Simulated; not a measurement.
A set of 12 reactions (redistribution), with CCSD(T)/CBS values in kJ/mol:

| reaction | ΔE |
| --- | --- |
| `O[SiH](Cl)O[SiH2]Cl` + `F[SiH](Cl)I` → `Cl[SiH2]I` + `O[Si@@H](Cl)O[Si@H](F)Cl` | -15.5 |
| `[CH3][Zn][F]` + `[CH3][GeH2][CH2][AlH2]` → `[CH3][Zn][CH2][AlH2]` + `[CH3][GeH2][F]` | 16.6 |
| `N#[C][Ge]([F])([F])[F]` + `C[SiH](O)F` → `N#[C][GeH]([F])[F]` + `C[Si](O)(F)F` | -119.8 |
| `[CH3][Zn][F]` + `C=CB(Cl)CO` → `O[CH2][Zn][F]` + `C=CB(C)Cl` | 20.9 |
| `N[SiH](N)F` + `[CH3][GaH][O]CF` → `N[SiH](F)OCF` + `[CH3][GaH][NH2]` | -15.5 |
| `BC(F)[SiH2][SiH3]` + `[SiH3][SnH2][CH2]Cl` → `[BH2][SnH2][CH2]Cl` + `FC([SiH3])[SiH2][SiH3]` | 59.0 |
| `[F][Hf]([Cl])([Cl])[Cl]` + `O[Si](O)([SiH3])Br` → `[OH][Hf]([F])([Cl])[Cl]` + `O[Si]([SiH3])(Cl)Br` | 25.0 |
| `[AlH2][SiH2][SiH3]` + `O[Si@@H](Cl)N[Si@@H](O)Cl` → `[AlH2][SiH]([SiH3])Cl` + `O[SiH2]N[SiH](O)Cl` | 33.3 |
| `[CH3][GeH2][SiH2]Cl` + `FBS` → `[F][GeH2][SiH2]Cl` + `CBS` | 66.3 |
| `C[SiH2][SiH2]Cl` + `N[CH](F)[SnH3]` → `NC(F)[SiH2]Cl` + `C[SiH2][SnH3]` | -45.0 |
| `[Cl][Sn][Cl]` + `C[CH](C)[GaH2]` → `C[CH](C)[Sn][Cl]` + `[Cl][GaH2]` | 12.8 |
| `CB([SeH])[SeH]` + `[CH3][In]([F])[Cl]` → `CB(Cl)[SeH]` + `[CH3][In]([F])[SeH]` | -11.1 |

Isolated molecules relaxed with PBE0-D4/def2-TZVP; ΔE leaves out vibrations. CCSD(T)/CBS adds triple-zeta CCSD(T) − MP2 to the extrapolated MP2 energy (def2 sets, frozen cores). This one scheme is used for every species. DFT in def2-TZVPP. B3LYP here is the variant with VWN-RPA as its local correlation; programs differ in this. def2 core potentials past Kr. For Br, Ga, Ge, Hf, I, In, Se, Sn outer-core shells are correlated without core-valence functions, which leaves a few kJ/mol of doubt a bond. Scalar relativity is left out up to krypton. One conformer a species, not always the lowest. Close contacts that the SMILES don't draw, and that count in the energies: Cl···B 2.10 Å in `[BH2][SnH2][CH2]Cl`.

Give the mean, mean absolute and largest difference (level minus CCSD(T)/CBS, kJ/mol) for: B3LYP-D4, ωB97X-V, ωB97M-V, B2PLYP, PBE, r2SCAN, PBE0, HF/def2-TZVPP, MP2/def2-TZVPP, SCS-MP2/def2-TZVPP, CCSD/def2-TZVPP, MP2/def2-QZVPP, SCS-MP2/def2-QZVPP, MP2/CBS(def2). (Best estimate.)

The program gave:
| level | mean | mean absolute | largest |
| --- | --- | --- | --- |
| B3LYP-D4 | -0.2 | 3.7 | -9.1 |
| ωB97X-V | 0.0 | 3.0 | -7.0 |
| ωB97M-V | -0.8 | 2.6 | -6.8 |
| B2PLYP | -0.3 | 3.6 | -12.2 |
| PBE | 0.7 | 5.3 | 9.0 |
| r2SCAN | 0.6 | 3.7 | 6.8 |
| PBE0 | 0.4 | 3.3 | 7.3 |
| HF/def2-TZVPP | 0.2 | 7.6 | 34.4 |
| MP2/def2-TZVPP | -0.4 | 3.4 | -8.9 |
| SCS-MP2/def2-TZVPP | -0.4 | 3.0 | -10.3 |
| CCSD/def2-TZVPP | 0.4 | 3.1 | -8.2 |
| MP2/def2-QZVPP | -0.6 | 1.9 | -3.7 |
| SCS-MP2/def2-QZVPP | -0.7 | 2.2 | -6.6 |
| MP2/CBS(def2) | -0.8 | 1.4 | -4.0 |

The largest T1 diagnostic in the set is 0.016, for `O[CH2][Zn][F]` (customary mark 0.02).

CCSD(T)/CBS is a level of theory with its own doubt, and the functionals carry their triple-zeta basis error, so these figures describe this set and don't rank the functionals.

Wall times of runs on species here (3 to 14 atoms): PBE0-D4/def2-TZVPP single point (47 runs), 0.6 to 13 s each on 2 to 8 threads, plus one NVIDIA H100 GPU for 5 of the runs; wB97X-V/def2-TZVPP single point (47 runs), 1.6 to 23 s each on 2 to 8 threads, plus one NVIDIA H100 GPU for 5 of the runs; wB97M-V/def2-TZVPP single point (47 runs), 2.2 to 27 s each on 2 to 8 threads, plus one NVIDIA H100 GPU for 5 of the runs; MP2/def2-QZVPP single point (39 runs), 3.2 to 58 s each on 2 to 8 threads, plus one NVIDIA H100 GPU for 6 of the runs; CCSD(T)/def2-QZVPP single point (5 runs), 8.5 s to 3.1 min each on 2 to 4 threads, plus one NVIDIA H100 GPU for 3 of the runs; PBE0-D4/def2-TZVP vibrational analysis (31 runs), 6 s to 7.8 min each on 2 to 8 threads, plus one NVIDIA H100 GPU for one of the runs. They ran on various AMD EPYC, Arm Neoverse and Intel Xeon processors (where recorded). Some hosts and some GPUs were shared, and the program was a development build.
